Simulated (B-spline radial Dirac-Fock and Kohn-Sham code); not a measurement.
# X-ray scattering factor of Th²⁶⁺

System: the Th²⁶⁺ ion, [Kr] 4d10 4f14 5s2 5p2.

Model: Dirac-Fock densities. Program: a B-spline atomic structure program. f₀ is the Fourier transform of the spherical electron density, S the Waller-Hartree incoherent function, and s = sin θ/λ.

```
s (Å⁻¹)      f₀       S
      0  64.000   0.000
   0.04  63.915   0.075
   0.05  63.867   0.117
   0.06  63.809   0.168
   0.08  63.661   0.297
    0.1  63.472   0.461
   0.13  63.112   0.770
   0.17  62.496   1.291
   0.21  61.732   1.925
   0.28  60.070   3.250
   0.36  57.743   5.001
   0.46  54.361   7.362
    0.6  49.140  10.694
   0.77  42.724  14.523
   0.99  35.214  19.042
   1.28  27.427  24.279
   1.66  20.670  30.073
   2.14  16.035  36.270
   2.76  12.895  42.620
   3.57   9.772  48.068
   4.61   6.796  52.365
   5.95   5.024  55.886
   7.69   3.971  58.649
```

f₀ starts at the number of electrons, 64, and has fallen to half at s ≈ 1.11 Å⁻¹. The sum of ⟨r²⟩ over the electrons is 7.221 bohr².

Values without a named source are computed, but for edge energies of neutral atoms, which are taken from tables.
